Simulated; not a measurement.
All-electron atom: Cm XCV in [He] (the NIST ground configuration).

Method: Dirac Kohn-Sham, BLYP, spin-unpolarised, spherical densities, finite nucleus; Fermi nuclear charge, rms radius 5.8153 fm; computed with a radial shooting solver on a logarithmic mesh with Libxc functionals.

Energy parts (hartree):
total: -10660.4034
kinetic: 14769.7779
electron-nucleus: -25504.2051
Hartree: 151.2237
exchange-correlation: -77.1999

Orbitals (lengths in bohr, moments of r in powers of bohr):
orbital  occ.  eigenvalue (hartree)      <r^2>
1s1/2       2             -5264.692  0.0002293

The highest occupied level is 1s1/2 at -143260 eV. The density falls to 0.001 e/bohr^3 at r = 0.10 bohr.

Time and hardware: the calculation behind this needed 0.03 s on one thread (processor not recorded).
